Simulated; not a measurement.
Input (CCSD(T)/aug-cc-pVDZ):

Input:
```yaml
crystal:
  periodic: [false, false, false]
  atoms:
    - {symbol: C, position_ang: [-0.74598462, 0.07954784, 0.23255547]}
    - {symbol: F, position_ang: [0.73298763, -0.10811036, -0.07052530]}
    - {symbol: H, position_ang: [-0.92133566, 1.08748682, -0.22113066]}
    - {symbol: H, position_ang: [-1.19964527, -0.59178060, -0.53947446]}
basis:
  gaussian:
    orbitals: aug-cc-pVDZ
total_charge: -1
magnetization: {spin_polarized: false}
correlation: {method: ccsd_t, electrons: outside_noble_gas}
output: {forces: true}
```

Output:

```
WARN dft: RAYON_NUM_THREADS=1 ignored (pool sized by the plan → 1); use --threads N
Functional definition: HF
integrals: 0.03 GiB planned
615 factors; integrals over basis functions are off by at most 6.3e-4 eV
mean field: 0.11 GiB planned
mean field evaluation 1: about -3763.6967 eV, gradient 2.9e1 eV
mean field evaluation 2: about -3763.6978 eV, gradient 2.9e1 eV
mean field evaluation 4: about -3765.5074 eV, gradient 2.2e0 eV
mean field evaluation 8: about -3765.5545 eV, gradient 1.4e-1 eV
mean field evaluation 16: about -3765.5433 eV, gradient 8.5e-1 eV
mean field -3765.55504254 eV, -138.3815954284 hartree, gradient 1.2e-6 eV, S^2 0.000000; 0 other end points of the search recorded, 0 dependent functions left out
2 core orbitals not correlated
reference -3765.55504254 eV, -138.3815954284 hartree; 7, 7 occupied and 55, 55 virtual orbitals, 615 factors
densities: 0.17 GiB planned
second order -10.17727907 eV of doubles, -0.00000000 eV of singles
coupled cluster: 0.14 GiB planned
cycle   1  -10.29260357 eV  change   -1.2e-1 eV  update   9.2e-2
cycle   2  -10.57132750 eV  change   -2.8e-1 eV  update   2.9e-2
cycle   3  -10.65644260 eV  change   -8.5e-2 eV  update   1.6e-2
cycle   4  -10.65223826 eV  change    4.2e-3 eV  update   4.2e-3
cycle   5  -10.64905366 eV  change    3.2e-3 eV  update   2.3e-3
cycle   6  -10.64927418 eV  change   -2.2e-4 eV  update   9.3e-4
cycle   7  -10.64926060 eV  change    1.4e-5 eV  update   4.4e-4
cycle   8  -10.64913732 eV  change    1.2e-4 eV  update   1.8e-4
cycle   9  -10.64912259 eV  change    1.5e-5 eV  update   9.2e-5
cycle  10  -10.64916084 eV  change   -3.8e-5 eV  update   5.4e-5
cycle  11  -10.64912519 eV  change    3.6e-5 eV  update   3.2e-5
cycle  12  -10.64913069 eV  change   -5.5e-6 eV  update   1.8e-5
cycle  13  -10.64913933 eV  change   -8.6e-6 eV  update   6.5e-6
cycle  14  -10.64914181 eV  change   -2.5e-6 eV  update   3.3e-6
perturbative correction -0.32693589 eV, -0.0120146723 hartree
the calculation of the forces begins
Total energy: -3776.53112023 eV, -138.7849588438 hartree
Atom 0 at    -0.745985     0.079548     0.232555 Å, force    -0.104439    -0.023523     0.215389 eV/Å
Atom 1 at     0.732988    -0.108110    -0.070525 Å, force     0.355593    -0.056651    -0.012038 eV/Å
Atom 2 at    -0.921336     1.087487    -0.221131 Å, force    -0.069197     0.380270    -0.037186 eV/Å
Atom 3 at    -1.199645    -0.591781    -0.539474 Å, force    -0.181956    -0.300096    -0.166165 eV/Å
Dipole moment:     0.344124     0.034341    -0.481999 e Å
```
